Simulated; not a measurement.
The numbers below are computed, except where a source is named.
Species: Cu. Configuration: [Ar] 3d10 4s1 (the NIST ground configuration). Level of theory: non-relativistic Kohn-Sham, TPSS, spin-polarised, spherical densities, point nucleus; open shells are filled with parallel spins first; meta-GGA in the generalised Kohn-Sham scheme (a radial shooting solver on a logarithmic mesh with Libxc functionals).

Local quantities along the radius. ELF = 1/(1 + alpha^2) is the electron localisation function; alpha = (tau - tau_W)/tau_unif compares the Pauli kinetic energy density with that of the uniform gas (summed over spins); 4 pi r^2 rho is in e/bohr; r v_xc is r times the local exchange-correlation potential of spin up (hartree bohr, multiplicative part alone).

r (bohr)    ELF    alpha  4 pi r^2 rho   r v_xc
0.003963  1.000  0.01794         2.610  -0.2293
0.005244  1.000  0.01984         4.243  -0.2493
0.006883  0.999  0.02257         6.648  -0.2734
0.009107  0.999  0.02689         10.23  -0.3038
0.01205   0.999  0.03394         15.12  -0.3403
0.01582   0.998  0.04575         20.96  -0.3814
0.02093   0.995  0.06857         27.40  -0.4289
0.02769   0.987   0.1165         32.72  -0.4799
0.03635   0.952   0.2245         35.00  -0.5289
0.04809   0.798   0.5034         33.36  -0.5645
0.06363   0.447    1.112         29.43  -0.5471
0.08352   0.282    1.596         27.89  -0.5212
0.1105    0.442    1.123         32.15  -0.6742
0.1462    0.727   0.6121         38.79  -0.9035
0.1919    0.809   0.4859         38.56  -0.9141
0.2539    0.616   0.7891         28.47  -0.8587
0.336     0.220    1.883         18.74  -0.6989
0.441     0.351    1.360         18.90  -0.8990
0.5835    0.713   0.6351         22.54   -1.183
0.7721    0.763   0.5574         19.32   -1.165
1.013     0.621   0.7809         11.59   -1.052
1.341     0.337    1.403         5.327  -0.9009
1.774     0.178    2.149         2.344  -0.7794
2.329     0.186    2.093         1.163  -0.7480
3.081     0.270    1.645        0.5630  -0.6753
4.077     0.300    1.529        0.2150  -0.4760
5.351     0.221    1.877       0.05862  -0.3946
7.08      0.083    3.319      0.009352  -0.3365
9.368     0.009    10.35     0.0007092  -0.1758

On this mesh the ELF has minima near r = 0.084, 0.38, 2.0 bohr, which separate the shells, and maxima near 0.19 (0.81), 0.67 (0.77), 4.1 (0.30).

The run behind this took 0.24 s of wall time on one thread of Arm Neoverse N1. The host was shared with other jobs.
